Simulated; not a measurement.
Born–Oppenheimer molecular dynamics of ClF$_{2}$H$_{6}$NOSi (12 atoms, charge 0, multiplicity 1). It starts at the highest image of a converged band, a first-order saddle point between two minima.

All numbers below come from an electronic-structure code, RKS PBE0/6-31G*.

```yaml
ensemble: NVE (velocity Verlet)
time_step: 0.5 fs
steps_asked: 200
starting_velocities_drawn_for: 100 K
seed: 8302
```

Frames 5 fs apart, positions in Å.

Velocities at 15 fs (Å/ps):

```
Si 0.01 1.02 -1.55
Cl -0.39 -0.64 -0.31
F -0.69 1.10 -0.66
F 2.54 -2.01 1.76
H -12.24 11.37 2.87
H 5.17 -0.94 5.48
N 0.10 -0.30 -1.44
H -3.64 -4.26 2.40
O -1.03 0.13 1.53
H 8.02 6.98 -0.50
H -2.48 1.49 17.29
H -1.41 -1.13 1.44
```

```xyz
12
Properties=species:S:1:pos:R:3 time_fs=15 energy_less_start_eV=0.061 T=53
Si -0.931 0.763 -0.828
Cl 2.043 0.571 -0.832
F -0.810 0.811 -2.416
F -2.517 0.715 -0.489
H -0.332 1.917 -0.147
H 0.315 -0.738 1.091
N -0.551 -0.824 -0.157
H 1.784 -0.112 0.763
O 1.233 -0.546 1.639
H -1.401 -1.367 -0.076
H 0.112 -1.294 -0.762
H 1.085 0.191 2.246
12
Properties=species:S:1:pos:R:3 time_fs=20 energy_less_start_eV=0.062 T=52
Si -0.932 0.768 -0.835
Cl 2.042 0.567 -0.832
F -0.814 0.816 -2.419
F -2.503 0.708 -0.481
H -0.419 1.961 -0.141
H 0.330 -0.729 1.094
N -0.548 -0.822 -0.161
H 1.761 -0.119 0.761
O 1.230 -0.546 1.645
H -1.410 -1.378 -0.074
H 0.148 -1.339 -0.722
H 1.076 0.196 2.263
12
Properties=species:S:1:pos:R:3 time_fs=25 energy_less_start_eV=0.083 T=36
Si -0.933 0.773 -0.841
Cl 2.039 0.562 -0.829
F -0.819 0.823 -2.422
F -2.491 0.703 -0.475
H -0.507 1.982 -0.150
H 0.296 -0.705 1.066
N -0.541 -0.826 -0.162
H 1.754 -0.087 0.746
O 1.229 -0.544 1.648
H -1.379 -1.377 -0.073
H 0.135 -1.356 -0.684
H 1.073 0.186 2.263
12
Properties=species:S:1:pos:R:3 time_fs=30 energy_less_start_eV=0.085 T=35
Si -0.933 0.775 -0.845
Cl 2.035 0.556 -0.824
F -0.823 0.829 -2.425
F -2.485 0.700 -0.471
H -0.522 2.009 -0.152
H 0.287 -0.684 1.044
N -0.528 -0.830 -0.158
H 1.753 -0.057 0.763
O 1.226 -0.538 1.640
H -1.391 -1.391 -0.051
H 0.160 -1.371 -0.717
H 1.078 0.185 2.276
12
Properties=species:S:1:pos:R:3 time_fs=35 energy_less_start_eV=0.052 T=60
Si -0.930 0.775 -0.846
Cl 2.031 0.551 -0.817
F -0.828 0.835 -2.431
F -2.487 0.698 -0.469
H -0.469 1.992 -0.172
H 0.299 -0.689 1.011
N -0.513 -0.836 -0.154
H 1.754 -0.064 0.808
O 1.221 -0.527 1.626
H -1.354 -1.370 -0.025
H 0.135 -1.326 -0.740
H 1.088 0.166 2.293
12
Properties=species:S:1:pos:R:3 time_fs=40 energy_less_start_eV=0.031 T=76
Si -0.925 0.773 -0.845
Cl 2.026 0.546 -0.810
F -0.834 0.840 -2.435
F -2.494 0.698 -0.468
H -0.381 1.952 -0.189
H 0.263 -0.707 0.931
N -0.497 -0.832 -0.148
H 1.787 -0.074 0.831
O 1.218 -0.514 1.613
H -1.354 -1.396 0.004
H 0.146 -1.325 -0.807
H 1.084 0.143 2.309
12
Properties=species:S:1:pos:R:3 time_fs=45 energy_less_start_eV=-0.001 T=101
Si -0.920 0.771 -0.844
Cl 2.021 0.542 -0.806
F -0.841 0.843 -2.437
F -2.500 0.699 -0.469
H -0.307 1.925 -0.176
H 0.177 -0.709 0.779
N -0.480 -0.832 -0.146
H 1.804 -0.073 0.876
O 1.218 -0.506 1.606
H -1.294 -1.398 0.018
H 0.115 -1.307 -0.798
H 1.074 0.142 2.315
12
Properties=species:S:1:pos:R:3 time_fs=50 energy_less_start_eV=0.027 T=79
Si -0.914 0.775 -0.843
Cl 2.016 0.539 -0.805
F -0.849 0.842 -2.433
F -2.498 0.702 -0.473
H -0.305 1.889 -0.143
H 0.120 -0.693 0.696
N -0.472 -0.836 -0.158
H 1.810 -0.056 0.953
O 1.220 -0.502 1.612
H -1.294 -1.431 0.064
H 0.166 -1.336 -0.821
H 1.086 0.151 2.302
12
Properties=species:S:1:pos:R:3 time_fs=55 energy_less_start_eV=-0.022 T=117
Si -0.911 0.784 -0.844
Cl 2.010 0.538 -0.810
F -0.858 0.838 -2.425
F -2.489 0.707 -0.479
H -0.356 1.894 -0.077
H 0.188 -0.665 0.792
N -0.479 -0.857 -0.194
H 1.853 -0.037 0.957
O 1.224 -0.502 1.639
H -1.260 -1.428 0.078
H 0.183 -1.332 -0.779
H 1.096 0.169 2.335
12
Properties=species:S:1:pos:R:3 time_fs=60 energy_less_start_eV=-0.057 T=144
Si -0.909 0.791 -0.843
Cl 2.004 0.539 -0.819
F -0.866 0.833 -2.418
F -2.474 0.712 -0.487
H -0.432 1.920 -0.025
H 0.193 -0.674 0.753
N -0.479 -0.869 -0.215
H 1.814 -0.095 0.960
O 1.234 -0.498 1.676
H -1.288 -1.470 0.029
H 0.221 -1.382 -0.793
H 1.089 0.155 2.368
12
Properties=species:S:1:pos:R:3 time_fs=65 energy_less_start_eV=-0.079 T=162
Si -0.904 0.796 -0.837
Cl 1.996 0.541 -0.831
F -0.872 0.829 -2.415
F -2.462 0.717 -0.495
H -0.492 1.926 -0.027
H 0.060 -0.748 0.627
N -0.468 -0.882 -0.223
H 1.796 -0.105 0.980
O 1.240 -0.500 1.717
H -1.276 -1.467 -0.068
H 0.176 -1.375 -0.821
H 1.098 0.180 2.388
12
Properties=species:S:1:pos:R:3 time_fs=70 energy_less_start_eV=-0.136 T=205
Si -0.894 0.803 -0.830
Cl 1.985 0.545 -0.846
F -0.876 0.826 -2.414
F -2.455 0.720 -0.502
H -0.478 1.960 -0.035
H 0.053 -0.829 0.771
N -0.468 -0.898 -0.245
H 1.787 -0.079 1.054
O 1.243 -0.508 1.764
H -1.323 -1.475 -0.139
H 0.189 -1.345 -0.918
H 1.140 0.229 2.389
```

Of the whole run (100 fs, mean temperature of the second half 210 K): The conserved energy stayed within 0.13 meV per atom of its start (net change 0.084 meV per atom), so the integration is sound. The kinetic energy rose, since the run started high on the potential surface and went downhill. It ends in pieces (ClF2H4NSi + H2O), so much of that is their flight and rotation, not heat. A run of 0.1 ps of so small a system gives no equilibrium averages. The orbitals stay closed-shell, which can raise the energy where a bond breaks towards radicals; this wasn't checked here.

Run time: 8.6 min on 2 threads of AMD EPYC 7R13 Processor (Zen 3), with other jobs on the host, peak memory 0.29 GiB.
